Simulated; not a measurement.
Computed with an electronic-structure code on PBE0-D4/def2-TZVP structures; ΔE is electronic, products minus reactants. CBS: MP2 limit from def2 TZ/QZ plus the TZ coupled-cluster correction, frozen cores. def2 core potentials past Kr. For Ge, Sb outer-core shells are correlated without core-valence functions, which leaves a few kJ/mol of doubt a bond. Scalar relativity is left out up to krypton. One conformer a species, not always the lowest.

Consider the formal exchange of groups at the Si–Ge bond: `[SiH3][GeH2][GeH2][SiH2][GeH3]` + `[CH3][SbH][SH]` → `[CH3][Sb]([SiH3])[SH]` + `[GeH3][SiH2][GeH2][GeH3]`.

```csv
species,CCSD(T)/CBS(def2) energy (Eh)
`[SiH3][GeH2][GeH2][SiH2][GeH3]`,-6813.72032
`[CH3][SbH][SH]`,-678.86565
`[CH3][Sb]([SiH3])[SH]`,-969.16010
`[GeH3][SiH2][GeH2][GeH3]`,-6523.43025
```

**Question.** Work out ΔE.

**Answer.** ΔE = (-969.16010) + (-6523.43025) − (-6813.72032) − (-678.86565) = -0.00438 Eh = -2.7 kcal/mol.

Largest T1 diagnostic among the species: 0.013.

Wall-clock times of runs on species here: PBE0-D4/def2-TZVP vibrational analysis (2 runs), 2.2 to 5.2 min each. They ran on 2 to 3 threads of Arm Neoverse V1 (where recorded), plus one NVIDIA H100 GPU for one of the runs. Some shared hosts and GPUs; development build.
